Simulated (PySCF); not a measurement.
Run record: geometry optimisation, `CN(c1ccc(cc1)[Se]C)C`.

Method: PBE0-D3(BJ)/def2-SVP geometry optimisation, gas phase (PySCF 2.14.0). Start geometry: GFN2-xTB. The input is one job of a driver script: a line of settings, then coordinates in Å.

Command:
```bash
OMP_NUM_THREADS=2 python probes_run.py task.json out
```

Input:
```
{"job": {"xc": "PBE0", "basis": "def2-SVP", "d3": "d3bj", "grid": 1, "shake": 0.01, "kind": "geom"}, "charge": 0, "multiplicity": 1}
C      4.545730     0.598380    -0.233770
Se     3.706410    -1.156360    -0.194070
C      1.830910    -0.692090    -0.058430
C      1.006810    -1.660120     0.408870
C     -0.376930    -1.407820     0.513240
C     -0.905920    -0.141250     0.181020
N     -2.230080     0.133620     0.340800
C     -3.147460    -0.927290     0.631990
C     -2.780550     1.371420    -0.165660
C     -0.004390     0.815420    -0.280510
C      1.337940     0.546090    -0.400700
H      4.131720     1.219840     0.586360
H      5.566500     0.490460    -0.117820
H      4.317090     1.102080    -1.190060
H      1.353060    -2.646340     0.687980
H     -1.016550    -2.172930     0.893400
H     -3.147780    -1.706000    -0.131180
H     -4.181240    -0.526050     0.704370
H     -2.925740    -1.391990     1.604790
H     -3.866350     1.427240     0.045390
H     -2.310370     2.224470     0.276470
H     -2.644650     1.425240    -1.280880
H     -0.340130     1.808820    -0.600000
H      1.994230     1.324270    -0.795150
```

What does the run print?

```
step   0  E = -2805.74071504  max force = 0.065301
step   1  E = -2805.75014773  max force = 0.020782
step   2  E = -2805.75078749  max force = 0.003719
step   3  E = -2805.75073917  max force = 0.003141
step   4  E = -2805.75089718  max force = 0.001656
step   5  E = -2805.75087345  max force = 0.001845
step   6  E = -2805.75091724  max force = 0.000767
step   7  E = -2805.75093532  max force = 0.000454
step   8  E = -2805.75095395  max force = 0.000592
step   9  E = -2805.75098799  max force = 0.000741
step  10  E = -2805.75090607  max force = 0.002292
step  11  E = -2805.75097800  max force = 0.000947
step  12  E = -2805.75099594  max force = 0.000417
optimisation converged
```

Energies in Eh; «max force» is the largest Cartesian gradient component in Eh/bohr.

Give the first gradient maximum in eV/Å.

With 1 Eh/bohr = 51.422 eV/Å, 3.358 eV/Å.

At which steps does the energy rise by more than 1e-5 Eh?

At steps 3 (+0.05 mEh), 5 (+0.02 mEh) and 10 (+0.08 mEh).

In short: final energy -2805.75100 Eh after 12 steps; dipole 3.03 D.

Hardware: AMD EPYC 9R45, 2 threads, shared host with 96 logical CPUs at a one-minute load of 54. Cost: 3.3 min wall, 8.2 min CPU, 1.7 GiB resident at most.
Labels such as C1 count atoms from 1, the log's own numbers from 0.
